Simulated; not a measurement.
Isomers of CH4ClNSi, relaxed with PBE0-D4/def2-TZVP; electronic energies, one conformer each and not always the lowest. Functionals use def2-TZVPP; CBS adds triple-zeta CCSD(T) − MP2 to the MP2 limit of def2-TZVPP and def2-QZVPP.

Order them by energy at frozen-core CCSD(T)/CBS, lowest first. (An estimate is asked.)
A. `C=N[SiH2]Cl`
B. `[SiH3]/N=C/Cl`
C. `N=C([SiH3])Cl`
D. `Cl[SiH]1CN1`

A (0.0 kcal/mol), D (15.0 kcal/mol), B (33.3 kcal/mol), C (42.4 kcal/mol).

How do ωB97M-V, MP2/CBS(def2), B2PLYP, PBE0-D4 place them (kcal/mol, against `C=N[SiH2]Cl`)? (Best estimate.)

Computed: 
| isomer | ωB97M-V | MP2/CBS(def2) | B2PLYP | PBE0-D4 |
| --- | --- | --- | --- | --- |
| `Cl[SiH]1CN1` | 13.8 | 12.8 | 16.5 | 11.3 |
| `N=C([SiH3])Cl` | 42.3 | 43.8 | 41.8 | 40.2 |
| `[SiH3]/N=C/Cl` | 32.7 | 33.6 | 31.5 | 31.0 |

Wall-clock times of runs on species here: PBE0-D4/def2-TZVP vibrational analysis (4 runs), 90 s to 4.1 min each. They ran on 2 threads of various Arm Neoverse and Intel Xeon processors. Shared hosts; development build.
